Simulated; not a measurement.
Species: B I. Configuration: 1s1.5 2s2 2p1 3p0.5 (fractional occupations, a model configuration). Method: scalar-relativistic Kohn-Sham, r2SCAN, spin-unpolarised, spherical densities, finite nucleus; meta-GGA in the generalised Kohn-Sham scheme; Fermi nuclear charge, rms radius 2.406 fm; computed with a radial shooting solver on a logarithmic mesh with Libxc functionals.

Local quantities along the radius. ELF = 1/(1 + alpha^2) is the electron localisation function; alpha = (tau - tau_W)/tau_unif compares the Pauli kinetic energy density with that of the uniform gas; -r V(r) is the screened charge that the Kohn-Sham potential presents (atomic units); 4 pi r^2 rho is in e/bohr; r v_xc is r times the local exchange-correlation potential (hartree bohr, multiplicative part alone). tau is taken from the large components.

r (bohr)	ELF	alpha	-r V(r)	4 pi r^2 rho	r v_xc
0.01964	1.000	0.001430	4.927	0.2350	-0.1148
0.02558	1.000	0.001553	4.894	0.3753	-0.1380
0.03357	1.000	0.001740	4.849	0.5967	-0.1678
0.04372	1.000	0.002015	4.791	0.9139	-0.2034
0.05738	1.000	0.002468	4.713	1.373	-0.2474
0.07472	1.000	0.003209	4.615	1.958	-0.2973
0.09807	1.000	0.004611	4.485	2.673	-0.3551
0.1277	1.000	0.007375	4.328	3.376	-0.4147
0.1676	1.000	0.01403	4.133	3.918	-0.4748
0.22	0.999	0.03281	3.906	4.029	-0.5279
0.2865	0.991	0.09539	3.671	3.569	-0.5776
0.376	0.875	0.3777	3.453	2.611	-0.6583
0.4897	0.234	1.808	2.728	1.619	-0.2336
0.6427	0.035	5.281	2.531	1.063	-0.3745
0.8369	0.125	2.650	2.175	1.164	-0.3896
1.099	0.717	0.6287	2.056	1.587	-0.6847
1.43	0.907	0.3195	1.742	1.742	-0.7579
1.878	0.913	0.3078	1.456	1.376	-0.7891
2.445	0.828	0.4560	1.230	0.7567	-0.7627
3.209	0.405	1.212	0.5482	0.2654	-0.1949
4.179	0.007	11.56	0.5807	0.06669	-0.2981
5.485	0.002	23.21	0.5613	0.03218	-0.3466
7.142	0.037	5.104	0.4804	0.04381	-0.3362
9.374	0.100	3.006	0.5301	0.05363	-0.4544
12.21	0.107	2.892	0.5331	0.04305	-0.5050
16.02	0.047	4.489	0.3747	0.01695	-0.3689
20.86	0.007	12.32	0.2078	0.002864	-0.2072
27.38	0.000	67.47	0.07231	0.0001702	-0.07229

On this mesh the ELF has minima near r = 0.64, 4.8 bohr, which separate the shells, and maxima near 1.6 (0.92), 11 (0.11).

Self-consistent cycle (total energy in hartree, residual of the potential): 1: -20.923394, 1e+00; 2: -20.982709, 7e-01; 3: -21.021736, 7e-02; 4: -21.022214, 3e-02; 5: -21.022372, 6e-03; 6: -21.022389, 2e-03; 7: -21.022393, 7e-04; 8: -21.022394, 4e-04; 9: -21.022394, 4e-04; 10: -21.022394, 9e-04; 11: -21.022394, 2e-04; 12: -21.022394, 1e-04; 13: -21.022394, 2e-04; 14: -21.022394, 1e-04; 15: -21.022394, 2e-05; 16: -21.022394, 2e-05; 17: -21.022394, 1e-05; 18: -21.022394, 5e-07.

Run time: the run behind this needed 0.08 s on one thread (processor not recorded).
